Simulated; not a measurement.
Reactions of `F[SiH2]OC[SiH3]`.

Program: an electronic-structure code. Geometries: PBE0-D4/def2-TZVP. ΔE: electronic, gas phase. CCSD(T)/CBS adds triple-zeta CCSD(T) − MP2 to the extrapolated MP2 energy (def2 sets, frozen cores). This one scheme is used for every species. Double bonds are as drawn, so ΔE can hold a change between cis and trans. Triplets are unrestricted, without spin–orbit coupling. Each species was taken in one conformer, which may not be the lowest.

Problem. Order these by ΔE at CCSD(T)/CBS, lowest first. (Estimate.)
A. `F[SiH2]OC[SiH3]` + HCl → `[SiH3]CO[SiH2]Cl` + H–F
B. `F[SiH2]OC[SiH3]` + `[CH3][AlH][CH]=O` → `[CH3][AlH][SiH2]F` + `O=COC[SiH3]`
C. `F[SiH2]OC[SiH3]` + `B/C=C(\C)O` → `O[SiH2]OC[SiH3]` + `B/C=C(/C)F`
D. `F[SiH2]OC[SiH3]` + `[AlH2][S][AlH2]` → `F[SiH2][S][AlH2]` + `[AlH2][O]C[SiH3]`
E. `F[SiH2]OC[SiH3]` → `FCO[SiH2][SiH3]`
F. `F[SiH2]OC[SiH3]` + `[CH2]1[NH][AlH]1` → `[SiH3][N]1[CH2][AlH]1` + `CO[SiH2]F`
G. `F[SiH2]OC[SiH3]` → `C[Si](O)(F)[SiH3]`
H. `F[SiH2]OC[SiH3]` → `[CH2]` (triplet) + `F[SiH2]O[SiH3]`

Solution. G (-27.8 kcal/mol), F (-21.3 kcal/mol), D (+6.8 kcal/mol), A (+9.8 kcal/mol), B (+13.6 kcal/mol), C (+16.9 kcal/mol), E (+46.2 kcal/mol), H (+61.6 kcal/mol).

Largest T1 diagnostic: 0.015, for `O=COC[SiH3]`.

Wall times of runs on species here (2 to 13 atoms): PBE0-D4/def2-TZVP relaxation (20 runs), 0.65 s to 3.7 min each; PBE0-D4/def2-TZVP vibrational analysis (14 runs), 1.2 s to 3.6 min each. They ran on 2 to 4 threads of various AMD EPYC and Arm Neoverse processors (where recorded). Some hosts were shared, so the times are rough. The program was a development build.
